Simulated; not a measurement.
Results of a calculation; reference values are marked as such.
Dispersion coefficients C6 (hartree bohr^6) between ground-configuration atoms and ions, from the Casimir-Polder integral (3/pi) of alpha_A(iw) alpha_B(iw). Level of theory: scalar-relativistic Kohn-Sham, LDA (Slater exchange, Perdew-Wang correlation), spin-polarised, spherical densities, finite nucleus; open shells are filled with parallel spins first (spin-orbit coupling, left out, can overturn this in heavy ions); Fermi nuclear charge, rms radius of each element as measured or else 0.836 A^(1/3) + 0.57 fm (a radial shooting solver on a logarithmic mesh with Libxc functionals). Response by self-consistent Sternheimer equations with the Hartree and adiabatic LDA kernel, the relativistic mass of each level held fixed and spin-orbit coupling left out. For heavy and open-shell atoms this level of theory can miss by tens of per cent.

C6,Tb3+,Sg,At+,Cr2+,Tb+,Lr,O
Tb3+,30.63,,,,,,
Sg,130.4,793.7,,,,,
At+,80.56,426.8,244.3,,,,
Cr2+,20.42,93.99,56.35,13.84,,,
Tb+,96.31,641.9,328.4,70.70,544.5,,
Lr,183.5,1330,657.0,137.4,1159,2520,
O,22.57,113.3,66.25,15.61,86.08,170.1,18.14

Static polarisabilities (bohr^3): Tb3+ ([Xe] 4f8) 5.607, Sg ([Rn] 5f14 6d4 7s2) 61.48, At+ ([Hg] 6p4) 24.37, Cr2+ ([Ar] 3d4) 4.606, Tb+ ([Xe] 4f9 6s1) 65.80, Lr ([Rn] 5f14 7s2 7p1) 169.4, O ([He] 2s2 2p4) 5.999. The combination rule 2 Ca Cb / ((alpha_b/alpha_a) Ca + (alpha_a/alpha_b) Cb) gives 153.1 for Tb3+-Lr, against 183.5 from the integral.

Run times: 7 timed runs behind this needed 0.33 to 2.9 s of wall time each (median 1.9 s), on one thread (processor not recorded).
